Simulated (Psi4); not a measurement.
C4H12NSi, doublet, at a GFN2-xTB geometry, atoms displaced at random by about 0.08 Å a coordinate; B3LYP/STO-3G, gradient (Psi4).

The Psi4 input:
```
memory 2 GB

molecule mol {
0 2
  C     2.441191   -0.042872    0.453557
  N     1.186376   -0.653083    0.415111
  Si   -0.148209   -0.110988   -0.125373
  C    -0.510041    1.918422   -0.654266
  C    -1.663360   -0.285020    1.352143
  C    -0.831617   -0.990766   -1.578537
  H     2.640039    0.967388    0.352310
  H     3.284252   -0.518930    0.023438
  H     2.716501   -0.213466    1.746386
  H    -1.318484    2.232920   -0.804841
  H     0.177896    2.143355   -1.404554
  H    -0.205553    2.470993    0.206026
  H    -1.429959    0.114547    2.211620
  H    -2.644632   -0.261499    0.999209
  H    -1.507331   -1.464437    1.527361
  H    -0.204313   -0.834546   -2.512554
  H    -0.653269   -2.284892   -1.502266
  H    -1.825429   -0.943633   -1.881145
symmetry c1
no_reorient
no_com
}

set basis sto-3g
set reference uks

gradient('b3lyp')
print_variables()
```

What the program printed (banner, timings and long lists left out):

```
gradient() will perform analytic gradient computation.

   => Loading Basis Set <=

    Name: STO-3G
    Role: ORBITAL
    Keyword: BASIS

         ---------------------------------------------------------
                                   SCF
               by Justin Turney, Rob Parrish, Andy Simmonett
                          and Daniel G. A. Smith
                              UKS Reference
         ---------------------------------------------------------

  ==> Geometry <==

    Molecular point group: c1
    Full point group: C1

    Geometry (in Angstrom), charge = 0, multiplicity = 2:

       Center              X                  Y                   Z               Mass
    ------------   -----------------  -----------------  -----------------  -----------------
         C            2.441191000000    -0.042872000000     0.453557000000    12.000000000000
         N            1.186376000000    -0.653083000000     0.415111000000    14.003074004430
         SI          -0.148209000000    -0.110988000000    -0.125373000000    27.976926534650
         C           -0.510041000000     1.918422000000    -0.654266000000    12.000000000000
         C           -1.663360000000    -0.285020000000     1.352143000000    12.000000000000
         C           -0.831617000000    -0.990766000000    -1.578537000000    12.000000000000
         H            2.640039000000     0.967388000000     0.352310000000     1.007825032230
         H            3.284252000000    -0.518930000000     0.023438000000     1.007825032230
         H            2.716501000000    -0.213466000000     1.746386000000     1.007825032230
         H           -1.318484000000     2.232920000000    -0.804841000000     1.007825032230
         H            0.177896000000     2.143355000000    -1.404554000000     1.007825032230
         H           -0.205553000000     2.470993000000     0.206026000000     1.007825032230
         H           -1.429959000000     0.114547000000     2.211620000000     1.007825032230
         H           -2.644632000000    -0.261499000000     0.999209000000     1.007825032230
         H           -1.507331000000    -1.464437000000     1.527361000000     1.007825032230
         H           -0.204313000000    -0.834546000000    -2.512554000000     1.007825032230
         H           -0.653269000000    -2.284892000000    -1.502266000000     1.007825032230
         H           -1.825429000000    -0.943633000000    -1.881145000000     1.007825032230

[...]
  @DF-UKS Final Energy:  -497.68764830218345
    Total Energy =                       -497.6876483021834474
[...]
    0.7200         Becke 88

   => Exact (HF) Exchange <=

    0.2000               HF

   => Correlation Functionals <=

    0.1900   Vosko, Wilk & Nusair (VWN5_RPA)
    0.8100   Lee, Yang & Parr

   => LibXC Density Thresholds  <==

    XC_HYB_GGA_XC_B3LYP:  1.00E-15

   => Molecular Quadrature <=

    Radial Scheme          =       TREUTLER
    Pruning Scheme         =           NONE
    Nuclear Scheme         =       TREUTLER

    Blocking Scheme        =         OCTREE
    BS radius alpha        =              1
    Pruning alpha          =              1
    Radial Points          =             75
    Spherical Points       =            302
    Total Points           =         380930
    Total Blocks           =           2823
    Max Points             =            256
    Max Functions          =             43
    Weights Tolerance      =       1.00E-15

  -Total Gradient:
     Atom            X                  Y                   Z
    ------   -----------------  -----------------  -----------------
       1       -0.036789164333     0.039231287589    -0.150584832912
       2       -0.121577317980     0.075094063246    -0.028125075529
       3        0.263880136128    -0.153156044377     0.023957796706
       4       -0.291697022889     0.167575954853    -0.102227601519
       5       -0.084519255661     0.159347541066     0.128258035599
       6       -0.089700390723     0.140080841297     0.038631003516
       7        0.008401379015    -0.073564035449     0.017302665403
       8       -0.023759790063     0.035236640480     0.024087475424
       9        0.008023639633    -0.013560840941     0.079821392511
      10        0.295485433804    -0.086588337660     0.068611523583
      11       -0.023615555647    -0.014923461774     0.038662919882
      12       -0.015998297257    -0.012277753197    -0.021877293686
      13       -0.021114037770    -0.067857890243    -0.111347123272
      14        0.042269417304    -0.022566023888     0.015952109343
      15        0.010258329142    -0.054885430311     0.000801934404
      16        0.014169284656    -0.008536608131    -0.020017876630
      17        0.013367991614    -0.090550100995    -0.004825381579
      18        0.052844187539    -0.018083763081     0.002903260417

  Variable Map:
  ----------------------------------------------------------------------------
[...]
  Array Variable Map:
  ----------------------------------------------------------------------------
[...]
[...]
```
